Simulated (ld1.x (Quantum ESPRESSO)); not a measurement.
# u(r) = r·R(r): atom against pseudo-atom (neptunium (Np))

Columns: radius, all-electron u(r) and pseudo u(r) of the 6p shell (level -46.65 eV) of neptunium in the configuration [Xe] 4f14 5d10 5f4 6s2 6p6 6d0 7s0 7p0; PBE, scalar-relativistic, TM scheme, ld1.x (Quantum ESPRESSO) 7.5.

```csv
r (bohr),all-electron,pseudo
0.188,0.1185,0.0290
0.375,0.0323,0.1116
0.562,-0.4707,0.2370
0.750,-0.2839,0.3891
0.938,0.1778,0.5466
1.125,0.5713,0.6866
1.312,0.8059,0.7904
1.500,0.8982,0.8449
1.688,0.8898,0.8451
1.875,0.8224,0.7976
2.062,0.7260,0.7163
2.250,0.6200,0.6175
2.438,0.5169,0.5166
2.625,0.4238,0.4238
2.812,0.3428,0.3428
3.000,0.2739,0.2739
3.188,0.2168,0.2168
3.375,0.1705,0.1705
3.562,0.1332,0.1332
3.750,0.1032,0.1032
3.938,0.0795,0.0795
4.125,0.0610,0.0610
4.312,0.0466,0.0466
4.500,0.0354,0.0354
4.688,0.0268,0.0268
4.875,0.0202,0.0202
```

Problem. How many radial nodes do the two functions have?

Solution. The all-electron 6p function has n − l − 1 = 4 (the table is too coarse to show those close to the nucleus); the pseudo-wave has 0, since the states of the same l below it are removed with the core.

Problem. At about which radius was the pseudo-wave matched?

Solution. 2.80 bohr. The columns agree to 0.0005 from 2.44 bohr on; several derivatives are matched, so the curves merge somewhat inside the radius.

Problem. Is the pseudo-wave norm-conserving?

Solution. Yes: the TM scheme keeps the norm inside the radius equal to the all-electron one, which fixes the energy derivative of the logarithmic derivative at the level.

Cost: the run behind this took 2.5 s on one thread (processor not recorded).
